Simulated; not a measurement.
One change: `CB(F)CI` becomes `BB(C)F`.

PBE0-D4/def2-TZVP geometries, multiplicity 1. Each molecule was computed in one conformer, which needn't be the lowest.

Elements past krypton have def2 core potentials.  Spin–orbit coupling is left out; it splits and shifts lone-pair levels of the heavy atoms by tenths of an eV.

| property | `CB(F)CI` |
| --- | --- |
| HOMO energy (B3LYP/def2-TZVPP) / eV | -7.26 |
| HOMO energy (PBE/def2-TZVPP) / eV | -6.35 |
| LUMO energy (PBE0/def2-TZVPP) / eV | -1.50 |
| ideal-gas entropy at 298 K and 1 bar (rigid rotor, harmonic PBE0-D4/def2-TZVP) / J/(mol·K) | 358 |
| LUMO energy (ωB97M-V/def2-TZVPP) / eV | 0.43 |
| zero-point energy (PBE0-D4/def2-TZVP) / kJ/mol | 186.4 |

Question: Give the same properties after the change, and the shifts. (Best estimate.)

Answer: The calculation gave: 
```
                                                                                  property  `BB(C)F`  shift
                                                       HOMO energy (B3LYP/def2-TZVPP) / eV     -7.84  -0.58
                                                         HOMO energy (PBE/def2-TZVPP) / eV     -6.60  -0.25
                                                        LUMO energy (PBE0/def2-TZVPP) / eV     -1.96  -0.46
ideal-gas entropy at 298 K and 1 bar (rigid rotor, harmonic PBE0-D4/def2-TZVP) / J/(mol·K)       316    -42
                                                     LUMO energy (ωB97M-V/def2-TZVPP) / eV     -0.01  -0.44
                                            zero-point energy (PBE0-D4/def2-TZVP) / kJ/mol     163.9  -22.5
```

With PBE0 the HOMO falls by 0.52 eV and the LUMO falls by 0.46 eV, so the gap widens by about 0.06 eV. PBE moves the HOMO by -0.25 eV and ωB97M-V by -0.66 eV. The zero-point energy changes by -22.5 kJ/mol with -3 modes. Modes under 60 cm⁻¹, often nearly free rotors, make the harmonic entropy too high.

Positive LUMOs are unbound, so they and the gaps depend on the basis.

B3LYP here is the variant with VWN-RPA as its local correlation; programs differ in this.

Wall times of runs on species here (9 to 10 atoms): PBE0-D4/def2-TZVPP single point (2 runs), 1.7 to 2 s each; B97M-V/def2-TZVPP single point (2 runs), 3.9 to 5.5 s each; wB97M-V/def2-TZVPP single point (2 runs), 5.5 to 7 s each; PBE0-D4/def2-TZVP relaxation (2 runs), 16 to 20 s each; PBE0-D4/def2-TZVP vibrational analysis (2 runs), 75 to 88 s each. They ran on 2 to 4 threads of AMD EPYC 7B13 or Intel Xeon Platinum 8581C. The hosts were shared, and the program was a development build.
